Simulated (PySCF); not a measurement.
Ligands exchanged one at a time, B CH3-H. Isolated molecules, 0 K electronic values unless said otherwise. Strings in code marks are SMILES.

Level of theory: PySCF 2.14.0 with PBE-D3(BJ)/def2-TZVP. Delta-SCF ions had no search for a lower state. Excitations are Tamm–Dancoff values on a coarser integration grid. The basis has no diffuse functions, so Rydberg states are missing or too high.

```
species                         vertical ionisation energy (Delta-SCF) (eV)  S1 excitation (TDA) (eV)
------------------------------  -------------------------------------------  ------------------------
0 of 3 CH3 replaced by H                                                  –                      6.10
1 of 3 CH3 replaced by H                                              10.68                      5.76
2 of 3 CH3 replaced by H                                              11.31                      5.49
3 of 3 CH3 replaced by H (`B`)                                        12.86                         –
```
